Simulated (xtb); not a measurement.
HF$_{5}$OW, triplet, at a GFN2-xTB geometry (such geometries of metal compounds can be far from the true shape) (WF$_5$(OH) is tungsten(VI), d$^0$, with a singlet ground state, so this triplet is an excited state; W–O–H is linear in this geometry).

xtb was given this input:
```
$ xtb mol.xyz --gfn 0 --uhf 2 --etemp 1000 --json

# file mol.xyz
8

W      0.00250320    -0.00514199     0.00119349
F     -0.77256193     1.58697031    -0.36834621
F      1.45787778     0.98427826     1.00354396
F      0.78110345    -0.01179125    -1.86843523
F     -0.81250390     0.07629300     1.85346395
F     -1.48927824    -0.91977652    -1.01851524
O      0.76864940    -1.57893332     0.36648077
H      1.18383349    -2.43179028     0.56443446
```

Task: What does this run give for the total energy (a free energy at this electronic temperature), partial charges in atom order?

Result: 
```
Item                                                                                                                                Value
-----------------------------------------------------------  ----------------------------------------------------------------------------
total energy (a free energy at this electronic temperature)                                                                   -25.9573 Eh
partial charges in atom order                                W1 1.73, F2 -0.31, F3 -0.26, F4 -0.26, F5 -0.26, F6 -0.26, O7 -0.89, H8 0.49
```
